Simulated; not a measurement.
Values are calculated unless marked as measured or tabulated.
Neutral arsenic, configuration [Ar] 3d10 4s2 4p1 5s2 (not the ground configuration).

Code: a radial shooting solver on a logarithmic mesh with Libxc functionals. Model: scalar-relativistic Kohn-Sham, PBEsol, spin-polarised, spherical densities, finite nucleus; open shells are filled with parallel spins first; Fermi nuclear charge, rms radius 4.0968 fm.

Energy parts (hartree):
part                       energy
total                 -2258.70434
kinetic                2301.98277
electron-nucleus      -5435.35609
Hartree                 956.34079
exchange-correlation    -81.67181

Orbitals (lengths in bohr, moments of r in powers of bohr; r(90%) holds 90 % of the orbital's charge):
| orbital | occ. | eigenvalue (hartree) | <r> | r(90%) |
|---|---|---|---|---|
| 1s up | 1 | -430.6992 | 0.04552 | 0.0814 |
| 1s down | 1 | -430.6972 | 0.04552 | 0.0814 |
| 2s up | 1 | -54.95418 | 0.2029 | 0.314 |
| 2s down | 1 | -54.95328 | 0.2029 | 0.314 |
| 2p up | 3 | -48.24709 | 0.1773 | 0.289 |
| 2p down | 3 | -48.24540 | 0.1773 | 0.289 |
| 3s up | 1 | -7.33835 | 0.5988 | 0.894 |
| 3s down | 1 | -7.33600 | 0.5987 | 0.894 |
| 3p up | 3 | -5.26453 | 0.6175 | 0.948 |
| 3p down | 3 | -5.26173 | 0.6173 | 0.947 |
| 3d up | 5 | -1.85260 | 0.6772 | 1.14 |
| 3d down | 5 | -1.84784 | 0.6749 | 1.13 |
| 4s up | 1 | -0.83637 | 1.828 | 2.70 |
| 4s down | 1 | -0.79562 | 1.824 | 2.70 |
| 4p up | 1 | -0.44940 | 2.211 | 3.35 |
| 4p down | 0 | -0.40826 | 2.242 | 3.43 |
| 5s up | 1 | -0.10849 | 5.268 | 7.65 |
| 5s down | 1 | -0.10581 | 5.377 | 7.78 |

The highest occupied level is 5s down at -2.879 eV. The configuration is held as typed, so some empty levels lie below it. The density falls to 0.001 e/bohr^3 at r = 5.76 bohr. Spin moment in Bohr magnetons: 1.

The run behind this took 0.21 s on one thread (processor not recorded).
